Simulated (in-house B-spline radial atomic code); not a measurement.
# Ionising U LXII (U61+) with different functionals

Computed with an all-electron radial atomic-structure program (B-spline basis): scalar-relativistic (spin-free X2C) Hamiltonian, Fermi nucleus of rms radius 5.8571 fm, spin-polarised at highest spin, spherical fractional occupations for the functionals. The ionisation energy is the difference of two self-consistent energies, [Ar] 3d10 4s2 4p1 → [Ar] 3d10 4s2, without Breit or QED terms; ε is the level of the shell that loses the electron (its least bound occupied spin orbital). There is no spin-orbit coupling in this Hamiltonian.

Hybrids are left out here: with spherical fractional occupations of an open shell their exact exchange keeps a self-interaction that integer-occupation calculations don't have.

```json
{"method": "BLYP", "rung": "GGA", "ΔSCF (eV)": "?", "-ε(4p) (eV)": "?"}
{"method": "PBE", "rung": "GGA", "ΔSCF (eV)": "4082.4", "-ε(4p) (eV)": "4045.9"}
{"method": "TPSS", "rung": "meta-GGA", "ΔSCF (eV)": "4081.3", "-ε(4p) (eV)": "4045.5"}
{"method": "revTPSS", "rung": "meta-GGA", "ΔSCF (eV)": "?", "-ε(4p) (eV)": "?"}
```

(1) What does revTPSS give?

(2) What does BLYP give?

(3) Among the functionals, which spreads more, the ΔSCF values or the orbital energies?

(4) How do they compare with the NIST value?

## Answers

(1) ΔSCF 4080.5 eV, and -ε(4p) = 4045.0 eV.

(2) ΔSCF 4083.4 eV, and -ε(4p) = 4046.8 eV.

(3) The ΔSCF values: ΔSCF values span about 2.9 eV and the orbital energies 1.8 eV.

(4) NIST lists 4299 eV ± 12 (tabulated theory, ground level to ground level). Errors run from -218.5 to -215.6 eV. The correlated functionals all miss on the same side by more than they spread, so the cause is common to them (spin-orbit coupling, Breit-QED terms, multiplet and fine-structure energies, or a listed next ion that isn't the cheapest removal here) and closeness doesn't rank the functionals.

Run times: 4 timed runs behind this took 0.17 to 0.43 s of wall time each, on one thread (processor not recorded).
